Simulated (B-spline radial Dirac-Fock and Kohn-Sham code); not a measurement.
Characteristic X-ray lines: Ra³²⁺

System: Ra³²⁺ in the configuration [Kr] 4d10 4f10.

Calculated with an atomic code on a B-spline grid, using ΔSCF Dirac-Fock with Breit, self-energy and vacuum polarisation, finite nucleus, configuration average. A line energy is the difference of two single-hole energies; the list is a selection of electric-dipole transitions between resolved j subshells. Correlation and solid-state effects are left out.

```
        line  energy (eV)  wavelength (Å)
 Kβ2' (K-N3)     103141.1         0.12021
Kβ2'' (K-N2)     102949.2         0.12043
  Kβ1 (K-M3)     100157.1         0.12379
  Kβ3 (K-M2)      99454.3         0.12466
  Kα1 (K-L3)      88478.0         0.14013
  Kα2 (K-L2)      85436.5         0.14512
 Lγ3 (L1-N3)      18456.7         0.67176
 Lγ2 (L1-N2)      18264.7         0.67882
 Lγ1 (L2-N4)      17948.5         0.69078
 Lγ5 (L2-N1)      17361.5         0.71413
 Lβ3 (L1-M3)      15472.7         0.80131
 Lβ1 (L2-M4)      15256.3         0.81268
 Lβ2 (L3-N5)      14943.9         0.82967
Lβ15 (L3-N4)      14907.0         0.83172
 Lβ4 (L1-M2)      14769.9         0.83944
 Lβ6 (L3-N1)      14320.0         0.86581
  Lη (L2-M1)      13680.5         0.90629
 Lα1 (L3-M5)      12358.5          1.0032
 Lα2 (L3-M4)      12214.8          1.0150
  Lℓ (L3-M1)      10639.0          1.1654
  Mγ (M3-N5)       3264.8          3.7976
 Mζ1 (M5-N3)       2304.5          5.3801
 Mζ2 (M4-N2)       2256.4          5.4949
```
